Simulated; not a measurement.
An input meant for Si(GeH3)2H2 (SiGe2H8) (charge 0, singlet; atoms displaced at random, 0.03 Å in each coordinate).

```yaml
crystal:
  periodic: [false, false, false]
  atoms:
    - {symbol: Si, position_ang: [-1.857794, 0.026449, -1.237642]}
    - {symbol: Ge, position_ang: [-1.970263, -0.053638, 3.960887]}
    - {symbol: H, position_ang: [0.219639, -2.505464, 5.138130]}
    - {symbol: H, position_ang: [-5.037797, -0.611677, 5.158480]}
    - {symbol: H, position_ang: [-0.778765, 2.966393, 5.247627]}
    - {symbol: Ge, position_ang: [3.119588, -0.109470, -3.085889]}
    - {symbol: H, position_ang: [4.751758, -2.818975, -2.149906]}
    - {symbol: H, position_ang: [4.801752, 2.690876, -1.843663]}
    - {symbol: H, position_ang: [3.177082, 0.176990, -6.517193]}
    - {symbol: H, position_ang: [-3.348826, 2.661028, -2.341156]}
    - {symbol: H, position_ang: [-3.182644, -2.623426, -2.345665]}
basis:
  gaussian: {orbitals: STO-3G}
hamiltonian: {xc: {name: PBE-QIDH}}
output: {forces: true}
```

```sh
$ dft run in.yaml --threads 2 --pin off --events-out ev --progress --plain --max-ram 4352MiB
```

Output, abridged:

```
Functional definition: PBE-QIDH
519 factors; integrals over basis functions are off by at most 1.4e-5 eV
mean field evaluation 1: about -119513.2647 eV, gradient 2.6e1 eV
mean field evaluation 2: about -119513.2725 eV, gradient 2.6e1 eV
mean field evaluation 4: about -119441.4738 eV, gradient 5.2e1 eV
mean field evaluation 8: about -119519.6666 eV, gradient 3.7e1 eV
mean field evaluation 16: about -119551.5233 eV, gradient 5.7e-2 eV
mean field evaluation 32: about -119549.8655 eV, gradient 1.2e1 eV
mean field evaluation 64: about -119525.2625 eV, gradient 2.8e1 eV
mean field evaluation 96: about -119543.1577 eV, gradient 6.8e0 eV
mean field -119551.51596361 eV, -4393.4371767347 hartree, gradient 2.4e-6 eV, S^2 0.000000; 6 other end points of the search recorded, 0 dependent functions left out; unrestricted orbitals would lower it
23 core orbitals not correlated: weight in the atoms' cores, before any rotation towards them, 1.000 or more for the frozen orbitals, at most 0.000 for the correlated occupied ones
reference -119551.51597993 eV, -4393.4371773345 hartree; 20, 20 occupied and 10, 10 virtual orbitals, 519 factors
second order -41.27048576 eV of doubles, -0.00000000 eV of singles
Total energy: -119565.27280852 eV, -4393.9427314604 hartree
Atom 0 at    -1.857794     0.026449    -1.237642 Å, force    -0.965337    -0.136723    -0.824759 eV/Å
Atom 1 at    -1.970263    -0.053638     3.960887 Å, force    -2.743529    -1.263704     0.114538 eV/Å
Atom 2 at     0.219639    -2.505464     5.138130 Å, force    -0.010482    -0.469223     0.297062 eV/Å
Atom 3 at    -5.037797    -0.611677     5.158480 Å, force     2.316689     0.378661    -0.695152 eV/Å
Atom 4 at    -0.778765     2.966393     5.247627 Å, force     0.243330     1.342045     0.607079 eV/Å
Atom 5 at     3.119588    -0.109470    -3.085889 Å, force    -1.480200    -7.509072    -3.166196 eV/Å
Atom 6 at     4.751758    -2.818975    -2.149906 Å, force    -1.680751     3.195264    -1.628902 eV/Å
Atom 7 at     4.801752     2.690876    -1.843663 Å, force     3.062961     4.873564     2.182962 eV/Å
Atom 8 at     3.177082     0.176990    -6.517193 Å, force     0.254036    -0.594145     2.316486 eV/Å
Atom 9 at    -3.348826     2.661028    -2.341156 Å, force     0.478076    -0.948161     0.363004 eV/Å
Atom 10 at    -3.182644    -2.623426    -2.345665 Å, force     0.525207     1.131495     0.433877 eV/Å
Dipole moment:    -0.561932     0.473059     1.646133 e Å
```

**Question.** What is wrong with this run?

**Answer.** The geometry is stretched to more than twice its size. The calculation finished and met its thresholds. The result belongs to that input, not to the species as meant. The restricted singlet is unstable: a solution with broken spin symmetry lies lower.

The calculation behind this (11 atoms in its input) took 6 s (wall time) on 2 threads of Arm Neoverse V2. The host was shared, and the program was a development build.
